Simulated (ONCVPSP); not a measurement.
# LDA (Perdew-Wang 92) ONCV dataset for Es, scalar-relativistic all-electron reference.

Input for ONCVPSP 4.0.1:

```
# ATOM AND REFERENCE CONFIGURATION
# atsym  z   nc   nv     iexc    psfile
  Es 99.00   14    4  -001012      upf
#
#   n    l    f
    1    0    2.00
    2    0    2.00
    2    1    6.00
    3    0    2.00
    3    1    6.00
    3    2   10.00
    4    0    2.00
    4    1    6.00
    4    2   10.00
    4    3   14.00
    5    0    2.00
    5    1    6.00
    5    2   10.00
    5    3   10.00
    6    0    2.00
    6    1    6.00
    6    2    1.00
    7    0    2.00
#
# PSEUDOPOTENTIAL AND OPTIMIZATION
# lmax
    2
#
#   l,   rc,      ep,       ncon, nbas, qcut
    0    2.40    0.00    4    8    4.50
    1    2.40    0.00    4    7    6.40
    2    3.90    0.00    5   10    4.40
#
# LOCAL POTENTIAL
# lloc, lpopt,  rc(5),   dvloc0
    4    5    2.35    1.00
#
# VANDERBILT-KLEINMAN-BYLANDER PROJECTORs
# l, nproj, debl
    0    2    1.70
    1    3    1.60
    2    2    3.30
#
# MODEL CORE CHARGE
# icmod, fcfact, rcfact
    3    4.50    1.30
#
# LOG DERIVATIVE ANALYSIS
# epsh1, epsh2, depsh
   -4.00    5.00    0.02
#
# OUTPUT GRID
# rlmax, drl
    6.00    0.01
#
# TEST CONFIGURATIONS
# ncnf
    4
# nvcnf
#   n    l    f
    4
    6    0    2.00
    6    1    6.00
    6    2    1.00
    7    0    1.00
#
    4
    6    0    2.00
    6    1    6.00
    6    2    1.00
    7    0    0.00
#
    4
    6    0    2.00
    6    1    6.00
    6    2    0.00
    7    0    0.00
#
    5
    6    0    2.00
    6    1    6.00
    6    2    1.00
    7    0    1.00
    7    1    1.00
#
```

Command:

```bash
oncvpsp.x < Es.dat > Es.out
```

Resulting log (shortened: citation, most of the input echo, consistency checks and plot data are left out):

```
ONCVPSP  (Optimized Norm-Conservinng Vanderbilt PSeudopotential)
scalar-relativistic version 4.0.1

#   n    l    f        energy (Ha)
    1    0    2.00    -5.1184328E+03
    2    0    2.00    -9.8512178E+02
    2    1    6.00    -7.9385554E+02
    3    0    2.00    -2.5453555E+02
    3    1    6.00    -2.0240950E+02
    3    2   10.00    -1.6258461E+02
    4    0    2.00    -6.7637694E+01
    4    1    6.00    -5.0686004E+01
    4    2   10.00    -3.5530829E+01
    4    3   14.00    -2.0094706E+01
    5    0    2.00    -1.5640999E+01
    5    1    6.00    -1.0205397E+01
    5    2   10.00    -5.0311557E+00
    5    3   10.00    -3.3592822E-01
    6    0    2.00    -2.2947525E+00
    6    1    6.00    -1.0227602E+00
    6    2    1.00    -6.9216414E-02
    7    0    2.00    -1.8235914E-01

Reference configufation results
  iterations    30
  all-electron total energy (Ha)   -3.38144271D+04

Begin loop to  construct optimized pseudo wave functions
and semi-local pseudopoentials for all angular momenta

Calculating optimized projector #   1

 for l=   0

    Fraction of norm inside rc  0.989232
    Optimizing pswf for qcut=   4.50 a_B^-1,  ecut=  10.11 Ha
    Residual kinetic energy error=  1.14D-05 Ha

    Energy error per electron        Cutoff
         Ha          eV             Ha
         0.01000     0.27211        3.35
         0.00100     0.02721        4.41
         0.00010     0.00272        7.94
         0.00001     0.00027       11.21

Calculating optimized projector #   2

 for l=   0

    Fraction of norm inside rc  0.144671
    Optimizing pswf for qcut=   4.50 a_B^-1,  ecut=  10.11 Ha
    Residual kinetic energy error=  6.55D-05 Ha

    Energy error per electron        Cutoff
         Ha          eV             Ha
         0.01000     0.27211        2.78
         0.00100     0.02721        6.39
         0.00010     0.00272        9.60
         0.00001     0.00027       32.19

   Wellstate for l =  1  n =  8
     eigenvalue =   0.5772
     asymptotic potential =   1.0772
     half-point radius =  6.5290

   Wellstate for l =  1  n =  9
     eigenvalue =   2.1772
     asymptotic potential =   2.6772
     half-point radius =  4.9003

Calculating optimized projector #   1

 for l=   1

    Fraction of norm inside rc  0.918695
    Optimizing pswf for qcut=   6.41 a_B^-1,  ecut=  20.52 Ha
    Residual kinetic energy error=  7.58D-08 Ha

    Energy error per electron        Cutoff
         Ha          eV             Ha
         0.01000     0.27211        4.85
         0.00100     0.02721        9.67
         0.00010     0.00272       13.52
         0.00001     0.00027       15.99

Calculating optimized projector #   2

 for l=   1

    Fraction of norm inside rc  0.086139
    Optimizing pswf for qcut=   6.41 a_B^-1,  ecut=  20.52 Ha
    Residual kinetic energy error=  2.41D-07 Ha

    Energy error per electron        Cutoff
         Ha          eV             Ha
         0.01000     0.27211        4.29
         0.00100     0.02721       10.01
         0.00010     0.00272       14.29
         0.00001     0.00027       17.03

Calculating optimized projector #   3

 for l=   1

    Fraction of norm inside rc  0.141923
    Optimizing pswf for qcut=   6.41 a_B^-1,  ecut=  20.52 Ha
    Residual kinetic energy error=  3.76D-06 Ha

    Energy error per electron        Cutoff
         Ha          eV             Ha
         0.01000     0.27211        5.90
         0.00100     0.02721       13.81
         0.00010     0.00272       17.08
         0.00001     0.00027       19.56

   Wellstate for l =  2  n = 11
     eigenvalue =   3.2308
     asymptotic potential =   3.7308
     half-point radius =  6.8507

Calculating optimized projector #   1

 for l=   2

    Fraction of norm inside rc  0.749716
    Optimizing pswf for qcut=   4.40 a_B^-1,  ecut=   9.66 Ha
    Residual kinetic energy error=  3.60D-08 Ha

    Energy error per electron        Cutoff
         Ha          eV             Ha
         0.01000     0.27211        4.06
         0.00100     0.02721        5.56
         0.00010     0.00272        6.78
         0.00001     0.00027        7.87

Calculating optimized projector #   2

 for l=   2

    Fraction of norm inside rc  0.196825
    Optimizing pswf for qcut=   4.40 a_B^-1,  ecut=   9.66 Ha
    Residual kinetic energy error=  2.40D-05 Ha

    Energy error per electron        Cutoff
         Ha          eV             Ha
         0.01000     0.27211        6.21
         0.00100     0.02721        8.12
         0.00010     0.00272        9.20
         0.00001     0.00027       11.50

Construct Vanderbilt / Kleinmman-Bylander projectors

B matrix Hermiticity error, ll=   0
   1   2    2.6173E-04

  Orthonormal projector coefficients  1.6585E+00 -9.3911E-01

B matrix Hermiticity error, ll=   1
   1   2   -1.5250E-04
   1   3    3.3986E-04
   2   3    8.2024E-05

  Orthonormal projector coefficients  3.2742E+00 -6.8693E-01 -1.6605E-01

B matrix Hermiticity error, ll=   2
   1   2    1.4627E-04

  Orthonormal projector coefficients  2.1753E+00 -2.3620E-01

Model core correction analysis
  based on d2Exc/dn_idn_j

d2excae - all-electron derivatives

   -1.970385D-02   -1.597635D-02   -4.256908D-03   -1.555272D-03
   -1.597630D-02   -1.795600D-02   -8.407973D-03   -3.893244D-03
   -4.256895D-03   -8.407858D-03   -1.530106D-02   -1.647345D-02
   -1.555244D-03   -3.892911D-03   -1.647041D-02   -2.146406D-02

d2excps - pseudofunction derivatives with no core correction

   -5.391095D-02   -2.935938D-02   -6.033865D-03   -4.232742D-03
   -2.936146D-02   -2.884626D-02   -1.124667D-02   -5.121383D-03
   -6.034048D-03   -1.124670D-02   -1.753090D-02   -1.785849D-02
   -4.233814D-03   -5.121006D-03   -1.785516D-02   -2.286332D-02

rms 2nd derivative error    1.030034E-02

rmatch, rhocmatch    1.3916    3.2013

Teter function model core charge with specified parameters

d2excps - pseudofunction derivatives with core correction

   -3.038459D-02   -1.937228D-02   -4.651407D-03   -2.549309D-03
   -1.937231D-02   -2.132282D-02   -9.595220D-03   -4.509701D-03
   -4.651368D-03   -9.595022D-03   -1.690907D-02   -1.768866D-02
   -2.549316D-03   -4.509267D-03   -1.768531D-02   -2.266833D-02

rms 2nd derivative error    3.175431E-03

Pseudoatom total energy  -38.862501

Diagnostic tests using Vanderbilt-Kleinman-Bylander pseudopotentials
  1 or more projectors used as specified by nproj input data

   l    rcore       rmatch      e in        delta e   norm test  slope test

   0   2.4127963   2.4860541  -2.2947525   0.0000014   1.0002327   1.0002150
   0   2.4127963   2.4860541  -0.1823591   0.0000005   1.0000182   1.0000139

   1   2.4127963   2.4860541  -1.0227602  -0.0000001   1.0001328   1.0001342
   1   2.4127963   2.4860541   0.5772398   0.0000086   1.0002109   1.0002109
   1   2.4127963   2.4860541   2.1772398   0.0000103   1.0002432   1.0002432

   2   3.9170318   4.0359614  -0.0692164   0.0000005   1.0002185   1.0002260
   2   3.9170318   4.0359614   3.2307836   0.0000179   1.0001260   1.0001260

 Testing for bound ghosts
   n   l    E NL Schr. Eq   E Basis Diag.   E Cutoff

   1   0       -2.294751       -2.294751     45.70
   2   0       -0.182359       -0.173517     45.70

   2   1       -1.022760       -1.022759     52.28

   3   2       -0.069216       -0.069017     36.13

 Testing for highly-localized positive-energy ghosts
       l    <radius>/rc     E Basis Diag.   E Cutoff

Test configuration 0

   n   l     f        eae           eps        diff
   1   0  2.0000-5118.43279517
   2   0  2.0000 -985.12177926
   2   1  6.0000 -793.85553926
   3   0  2.0000 -254.53554842
   3   1  6.0000 -202.40949734
   3   2 10.0000 -162.58461227
   4   0  2.0000  -67.63769429
   4   1  6.0000  -50.68600351
   4   2 10.0000  -35.53082851
   4   3 14.0000  -20.09470562
   5   0  2.0000  -15.64099900
   5   1  6.0000  -10.20539700
   5   2 10.0000   -5.03115566
   5   3 10.0000   -0.33592822
   6   0  2.0000   -2.29475254   -2.29475112    1.42D-06
   6   1  6.0000   -1.02276019   -1.02276027   -8.16D-08
   6   2  1.0000   -0.06921641   -0.06921587    5.40D-07
   7   0  2.0000   -0.18235914   -0.18235862    5.11D-07

    Total energies and differences
      AE_ref= -3.38144271D+04  AE_tst= -3.38144271D+04  dif=  0.00D+00
      PS_ref= -3.88625011D+01  PS_tst= -3.88625011D+01  dif= -8.53D-14
      PSP excitation error=  8.53D-14

Test configuration 1

   n   l     f        eae           eps        diff
   1   0  2.0000-5118.68131756
   2   0  2.0000 -985.36925179
   2   1  6.0000 -794.10301068
   3   0  2.0000 -254.78267570
   3   1  6.0000 -202.65662292
   3   2 10.0000 -162.83170485
   4   0  2.0000  -67.88492247
   4   1  6.0000  -50.93323941
   4   2 10.0000  -35.77804820
   4   3 14.0000  -20.34188767
   5   0  2.0000  -15.88817615
   5   1  6.0000  -10.45261737
   5   2 10.0000   -5.27842769
   5   3 10.0000   -0.58303110
   6   0  2.0000   -2.54239615   -2.54863211   -6.24D-03
   6   1  6.0000   -1.26965557   -1.27292283   -3.27D-03
   6   2  1.0000   -0.29196146   -0.29231091   -3.49D-04
   7   0  1.0000   -0.39089844   -0.39092902   -3.06D-05

    Total energies and differences
      AE_ref= -3.38144271D+04  AE_tst= -3.38141431D+04  dif=  2.84D-01
      PS_ref= -3.88625011D+01  PS_tst= -3.85783084D+01  dif=  2.84D-01
      PSP excitation error= -1.83D-04

Test configuration 2

   n   l     f        eae           eps        diff
   1   0  2.0000-5118.97031422
   2   0  2.0000 -985.65670461
   2   1  6.0000 -794.39046316
   3   0  2.0000 -255.06937587
   3   1  6.0000 -202.94331566
   3   2 10.0000 -163.11837771
   4   0  2.0000  -68.17175289
   4   1  6.0000  -51.22008119
   4   2 10.0000  -36.06486751
   4   3 14.0000  -20.62862839
   5   0  2.0000  -16.17489783
   5   1  6.0000  -10.73942443
   5   2 10.0000   -5.56536680
   5   3 10.0000   -0.86944727
   6   0  2.0000   -2.82982468   -2.84640238   -1.66D-02
   6   1  6.0000   -1.55477301   -1.56358261   -8.81D-03
   6   2  1.0000   -0.54658092   -0.54724695   -6.66D-04

    Total energies and differences
      AE_ref= -3.38144271D+04  AE_tst= -3.38136390D+04  dif=  7.88D-01
      PS_ref= -3.88625011D+01  PS_tst= -3.80739830D+01  dif=  7.89D-01
      PSP excitation error= -3.86D-04

Test configuration 3

psatom: WARNING lschvkbb convergence error n,l,iter=   3   2   3
ea(ii),et,emin,emax -6.921587E-02 -7.613746E-02 -7.613746E-02 -7.613746E-02
run_config: WARNING for fully non-local PS atom, stg. 1
 WARNING no output for configuration 4

Test configuration 4

   n   l     f        eae           eps        diff
   1   0  2.0000-5118.49613987
   2   0  2.0000 -985.18453351
   2   1  6.0000 -793.91826901
   3   0  2.0000 -254.59812197
   3   1  6.0000 -202.47206751
   3   2 10.0000 -162.64716840
   4   0  2.0000  -67.70038787
   4   1  6.0000  -50.74870620
   4   2 10.0000  -35.59352419
   4   3 14.0000  -20.15737320
   5   0  2.0000  -15.70371123
   5   1  6.0000  -10.26815325
   5   2 10.0000   -5.09397688
   5   3 10.0000   -0.39867189
   6   0  2.0000   -2.35806874   -2.36293816   -4.87D-03
   6   1  6.0000   -1.08526357   -1.08761125   -2.35D-03
   6   2  1.0000   -0.11651232   -0.11665700   -1.45D-04
   7   0  1.0000   -0.22212742   -0.22221543   -8.80D-05
   7   1  1.0000   -0.07041002   -0.07045487   -4.48D-05

    Total energies and differences
      AE_ref= -3.38144271D+04  AE_tst= -3.38142819D+04  dif=  1.45D-01
      PS_ref= -3.88625011D+01  PS_tst= -3.87171372D+01  dif=  1.45D-01
      PSP excitation error= -1.07D-04
```

The run took about 7.7 s on one core of a shared server CPU.
